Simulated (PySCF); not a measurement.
These 2 structures share the formula C8H5NO2RuS (singlet state). Method: PBE0-D3(BJ)/def2-SVP geometry optimisation, gas phase, def2 core potentials past Kr (PySCF). Energies are electronic, without zero-point or thermal terms, for one conformer each. No frequencies were run at this level. Point groups hold within 0.08 Å.

Question: Rank from lowest to highest electronic energy at this level (kJ/mol).
A. `[O+]#[C-]->[Ru+]1234(<-[C-]#[O+])([N]=C=S)<-[cH]5[cH]->1[cH]->2[cH-]->3[cH]->45`
B. RuCp(CO)2(SCN), `N#C[S][Ru+]1234(<-[C-]#[O+])(<-[C-]#[O+])<-[cH]5[cH]->1[cH]->2[cH-]->3[cH]->45`

Answer: B (0.0), A (12.2).

| SMILES | E (Eh) | E rel (kJ/mol) | dipole (D) | point group | A, B, C (MHz) |
| --- | --- | --- | --- | --- | --- |
| N#C[S][Ru+]1234(<-[C-]#[O+])(<-[C-]#[O+])<-[cH]5[cH]->1[cH]->2[cH-]->3[cH]->45 | -1005.02952 | 0.0 | 6.76 | C1 | 772.0, 636.2, 528.2 |
| [O+]#[C-]->[Ru+]1234(<-[C-]#[O+])([N]=C=S)<-[cH]5[cH]->1[cH]->2[cH-]->3[cH]->45 | -1005.02486 | 12.2 | 8.85 | near Cs | 895.9, 416.0, 395.0 |

How do the relative energies change in single points at B3LYP/pcSseg-1 (def2-TZVP on Ru) (no added dispersion term) on the same geometries?

| SMILES | PBE0-D3(BJ)/def2-SVP (kJ/mol) | B3LYP/pcSseg-1 (def2-TZVP on Ru) (kJ/mol) | shift |
| --- | --- | --- | --- |
| N#C[S][Ru+]1234(<-[C-]#[O+])(<-[C-]#[O+])<-[cH]5[cH]->1[cH]->2[cH-]->3[cH]->45 | 0.0 | 0.0 | 0.0 |
| [O+]#[C-]->[Ru+]1234(<-[C-]#[O+])([N]=C=S)<-[cH]5[cH]->1[cH]->2[cH-]->3[cH]->45 | 12.2 | 1.4 | -10.8 |

Each column counts from its own lowest isomer. The order is unchanged; the largest shift is 10.8 kJ/mol.

As an exercise, what shares would exp(−E/RT) give at 298.15 K from these electronic energies alone (no entropy, no degeneracies)?

RT = 2.479 kJ/mol: N#C[S][Ru+]1234(<-[C-]#[O+])(<-[C-]#[O+])<-[cH]5[cH]->1[cH]->2[cH-]->3[cH]->45 99.3 %, [O+]#[C-]->[Ru+]1234(<-[C-]#[O+])([N]=C=S)<-[cH]5[cH]->1[cH]->2[cH-]->3[cH]->45 0.7 %.

Wall times with 18 atoms in the input: B3LYP/pcSseg-1 Ru:def2-TZVP NMR shielding (2 runs), 2.2 to 4.6 min each; PBE0-D3(BJ)/def2-SVP geometry optimisation (2 runs), 28 to 38 min each. They ran on one thread of AMD EPYC or Intel Xeon at 2.5 GHz. The times give a sense of scale, and aren't a controlled comparison. The hosts were shared with other jobs.
